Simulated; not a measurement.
`[GeH3]/[N]=C1\O[SiH2]1` + `CC=S` → `S=C[CH2][GeH3]` + `N=C1O[SiH2]1`  (formal exchange of groups at a Ge–N bond)

Gas-phase electronic energies from the program, PBE0-D4/def2-TZVP geometries. CCSD(T)/CBS adds triple-zeta CCSD(T) − MP2 to the extrapolated MP2 energy (def2 sets, frozen cores). DFT in def2-TZVPP. B3LYP here is the variant with VWN-RPA as its local correlation; programs differ in this. HSE06 is defined as in plane-wave codes. For Ge outer-core shells are correlated without core-valence functions, which leaves a few kJ/mol of doubt a bond. Scalar relativity is left out up to krypton. One conformer a species, not always the lowest.

| level | ΔE (kJ/mol) | difference from CCSD(T)/CBS |
| --- | --- | --- |
| LDA (SPW92) | 8.4 | -9.6 |
| PBE-D4 | 12.7 | -5.3 |
| revPBE-D4 | 14.5 | -3.5 |
| r2SCAN-D4 | 15.9 | -2.1 |
| B97M-V | 19.2 | 1.2 |
| PBE0-D4 | 13.9 | -4.1 |
| B3LYP-D4 | 20.4 | 2.4 |
| r2SCANh-D4 | 16.0 | -2.0 |
| r2SCAN0-D4 | 16.2 | -1.8 |
| HSE06-D4 | 13.8 | -4.2 |
| BHLYP-D4 | 22.7 | 4.7 |
| CAM-B3LYP-D4 | 22.2 | 4.2 |
| ωB97X-V | 20.5 | 2.5 |
| ωB97M-V | 18.2 | 0.2 |
| B2PLYP | 23.1 | 5.1 |
| PBE | 13.1 | -4.9 |
| revPBE | 14.6 | -3.4 |
| BLYP | 21.1 | 3.1 |
| r2SCAN | 16.0 | -2.0 |
| PBE0 | 14.3 | -3.7 |
| r2SCANh | 16.1 | -1.9 |
| HSE06 | 14.2 | -3.8 |
| BHLYP | 23.7 | 5.7 |
| CAM-B3LYP | 22.6 | 4.6 |
| LC-ωPBE | 18.1 | 0.1 |
| RPA@PBE/def2-TZVPP | 20.9 | 2.9 |
| HF/def2-SVP | 33.4 | 15.4 |
| MP2/def2-SVP | 28.3 | 10.3 |
| CCSD/def2-SVP | 27.3 | 9.3 |
| CCSD(T)/def2-SVP | 27.4 | 9.4 |
| HF/def2-TZVPP | 30.4 | 12.4 |
| MP2/def2-TZVPP | 21.4 | 3.4 |
| SCS-MP2/def2-TZVPP | 25.0 | 7.0 |
| CCSD/def2-TZVPP | 21.0 | 3.0 |
| CCSD(T)/def2-TZVPP | 20.7 | 2.7 |
| HF/def2-QZVPP | 30.2 | 12.2 |
| SCS-MP2/def2-QZVPP | 23.5 | 5.5 |
| HF/CBS(def2) | 30.1 | 12.1 |
| MP2/CBS(def2) | 18.7 | 0.7 |
| CCSD/CBS(def2) | 18.2 | 0.2 |
| CCSD(T)/CBS | 18.0 | 0 |

Largest T1 diagnostic among the species: 0.017.

In def2-TZVPP, CCSD(T) changes the Hartree–Fock value by −9.7 kJ/mol (the triples alone add −0.2 kJ/mol) and MP2 changes it by −9.0 kJ/mol. At CCSD(T), def2-SVP lies +9.4 kJ/mol from the extrapolated value and def2-TZVPP +2.7 kJ/mol.

CCSD(T)/CBS has its own doubt, a few kJ/mol and more with outer-core shells, so smaller differences from it don't rank the levels.

Wall-clock times of runs on species here (7 to 10 atoms): revPBE-D4/def2-TZVPP single point (4 runs), 0.8 to 2.5 s each; PBE-D4/def2-TZVPP single point (4 runs), 1 to 4 s each; r2SCAN0-D4/def2-TZVPP single point (4 runs), 1.9 to 7 s each; r2SCAN-D4/def2-TZVPP single point (4 runs), 1.9 to 8 s each; MP2/def2-QZVPP single point (4 runs), 7 to 40 s each; CCSD(T)/def2-TZVPP single point (4 runs), 10 s to 4.2 min each. They ran on 2 to 4 threads of various Arm Neoverse processors (where recorded). Some hosts were shared with other jobs. The program was a development build.
